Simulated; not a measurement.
Question: Pu14+, configuration [Hg]. All-electron calculation, Dirac Kohn-Sham, relativistic LDA (MacDonald-Vosko exchange, VWN5 correlation), spin-unpolarised, spherical densities, finite nucleus; Fermi nuclear charge, rms radius 5.8948 fm. Program: a radial shooting solver on a logarithmic mesh with Libxc functionals.

Spin-orbit splittings of the eigenvalues, e(l+1/2) - e(l-1/2), with zeta = 2 splitting/(2l+1) and mean radii in bohr:

| shell | occ. | splitting (eV) | zeta (eV) | <r> j=l-1/2 | <r> j=l+1/2 |
|---|---|---|---|---|---|
| 2p | 6 | 4192 | 2795 | 0.04436 | 0.05480 |
| 3p | 6 | 972.8 | 648.6 | 0.1342 | 0.1529 |
| 3d | 10 | 196.4 | 78.56 | 0.1316 | 0.1371 |
| 4p | 6 | 257.5 | 171.6 | 0.3077 | 0.3445 |
| 4d | 10 | 47.41 | 18.97 | 0.3398 | 0.3507 |
| 4f | 14 | 12.70 | 3.627 | 0.3368 | 0.3421 |
| 5p | 6 | ? | ? | 0.6562 | 0.7287 |
| 5d | 10 | 10.45 | 4.181 | 0.7917 | 0.8139 |
| 6p | 0 | 19.35 | 12.90 | 1.285 | 1.394 |

Estimate the 5p splitting.

Answer: 65.34 eV (zeta = 43.56 eV).

The calculation behind this took 0.16 s of wall time on one thread (processor not recorded).
